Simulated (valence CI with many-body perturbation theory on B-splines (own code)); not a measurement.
Sensitivity of CI+MBPT for Hs93+

Computed by configuration interaction combined with many-body perturbation theory (CI+MBPT): five valence electrons over a frozen Dirac-Fock core [Ne], a basis of 6 s, 6 p, 5 d, 3 f, 1 g functions for each j, with the one-electron correlation potential Σ1 (screened to all orders), the two-electron term Σ2, the three-electron term Σ3, Breit, model QED; selected single and double excitations, second order for the rest, scaled by the run's own slope (own B-spline code, finite nucleus).

No measured spectrum was set against this ion. As an estimate, large intervals hold to a few tenths of a per cent, small ones and those within an open d or f shell to about a per cent. Among the levels kept, up to 880 cm⁻¹ of a level comes from second order outside the variational space, and about a tenth of that is noise between levels of different J, which matters for small intervals.

The reference run has the lowest level (3s^2 3p1/2^2 3p3/2) J=3/2 and an ionisation energy of 14819.1 eV. Its largest variational space holds 10000 state functions.

Levels are named by their leading jj configuration (3d3/2^4 stands for four electrons in 3d with j = 3/2), which in mixed levels can hold well under half, so a name can repeat and another be missing. Letters in brackets count levels of one name in rising energy.

Changed runs:
A. scale of Σ1 1 → 0; scale of Σ2 1 → 0; three-electron term on → off
B. correlating orbitals by l 3 3 3 2 1 → 3 3 2 1 1
C. size limit of the variational space 10000 → 6000; factor on the speed of light 1 → 10; QED terms on → off
D. Davidson iteration limit 60 → 1 (bad on purpose)

Excitation energies of the reference run in cm⁻¹, and shifts in cm⁻¹:

```csv
Level,Reference,A,B,D
(3s^2 3p1/2^2 3d3/2) J=3/2,3042100,+9384,+101,-170
(3s^2 3p1/2^2 3d5/2) J=5/2,6947430,+8753,+119,+117
(3s^2 3p1/2 3p3/2^2) J=3/2,19383100,-9520,-61,+1720
(3s^2 3p1/2 3p3/2^2) J=5/2,19511500,-8791,-12,+2359
(3s^2 3p1/2 3p3/2^2) J=1/2,19724900,-8210,+89,-179
(3s 3p1/2^2 3p3/2^2) J=5/2,22024000,-5001,-26,+2011
(3s^2 3p1/2 3p3/2 3d3/2) J=3/2 [a],22268400,-2456,-13,+1746
(3s^2 3p1/2 3p3/2 3d3/2) J=5/2 [a],22355800,-1070,-27,+1767
(3s^2 3p1/2 3p3/2 3d3/2) J=1/2 [a],22375100,-2771,+33,-234
(3s^2 3p1/2 3p3/2 3d3/2) J=1/2 [b],22443700,-1349,+34,-212
(3s^2 3p1/2 3p3/2 3d3/2) J=3/2 [b],22458400,-583,+15,+1896
(3s^2 3p1/2 3p3/2 3d3/2) J=7/2,22495000,-639,+31,+1943
Ionisation energy (eV),14819.1,-0.6,-0.021,-0.43
```

Run C ends with another lowest level, (3s^2 3p1/2 3p3/2^2) J=3/2, and an ionisation energy of 14274.9 eV.

Run D: The Davidson iterations stopped at their limit.

Run times: 4 timed runs behind this (1 unconverged or failed) lasted 19 to 24 s of wall time each, on one thread of Intel Xeon Platinum 8175M (Skylake/Cascade Lake). The hosts were shared with other jobs, which can slow a run.
